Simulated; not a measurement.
## Energy profile

The step: C₃H₁₀Si (C[SiH](C)C) + H₂O + HF → C₂H₇FSi (C[SiH](C)F) + CH₄ + H₂O; bonds formed: Si1–F9, C2–H8; bonds broken: Si1–C2, H8–F9 (atoms numbered as in the saddle structure below).

Si1  (-0.472, -0.393, -0.669)
C2  (1.286, 0.775, -1.008)
C3  (-1.738, 0.363, 0.458)
C4  (-0.298, -2.237, -0.824)
H5  (-0.860, 0.053, -2.048)
H6  (0.848, 0.993, 2.016)
O7  (0.919, 1.957, 2.093)
H8  (1.122, 0.091, 0.046)
F9  (0.753, -0.581, 1.074)
H10  (2.195, 1.079, -0.469)
H11  (0.722, 1.689, -1.180)
H12  (1.587, 0.304, -1.941)
H13  (-1.415, 1.362, 0.762)
H14  (-1.854, -0.235, 1.362)
H15  (-2.697, 0.450, -0.057)
H16  (-1.110, -2.624, -1.445)
H17  (-0.310, -2.721, 0.152)
H18  (0.643, -2.493, -1.318)
H19  (0.680, 2.167, 2.997)
(Å)

Electronic energies by CCSD(T) at an estimated basis limit (MP2 extrapolated from triple and quadruple zeta, plus CCSD(T) − MP2 in triple zeta), on PBE0-D4/def2-TZVP structures; C3H13FOSi, singlet; no counterpoise correction. Computed with an electronic-structure code (basis: def2-TZVPP and def2-QZVPP); correlated methods freeze the cores. Extrapolation: Hartree–Fock as exp(−7.88 √X), correlation as X^−2.97.

(1) Give the profile in eV, counted from the separated reactants. (To be estimated.)

T1 diagnostic: at most 0.011.

## Answers

(1) By the calculation:
| point | eV |
| --- | --- |
| separated: C3H10Si (linked as [CH3][SiH]([CH3])[CH3]; Si1, C2, C3, C4, H5, H10, H11, H12, H13, H14, H15, H16, H17, H18; singlet) + H2O (H6, O7, H19; singlet) + HF (H8, F9; singlet) | 0.000 |
| start structure | -0.312 |
| saddle | 1.305 |
| end structure | -1.776 |
| separated: C2H7FSi (linked as [CH3][SiH]([CH3])[F]; Si1, C3, C4, H5, F9, H13, H14, H15, H16, H17, H18; singlet) + CH4 (C2, H8, H10, H11, H12; singlet) + H2O (H6, O7, H19; singlet) | -1.550 |

For scale, one of the runs: CCSD(T)/def2-TZVPP, 379 basis functions, launched by `dft run in.yaml --threads 4 --pin off --events-out ev --progress --plain --max-ram 46080MiB --backend cuda --devices 0, --max-vram 37GiB`. Time: 18 s of wall clock on 4 CPU threads of an AMD EPYC 7R13 and a share of one NVIDIA H100; the host was shared. Peak host memory: 0.92 GiB.
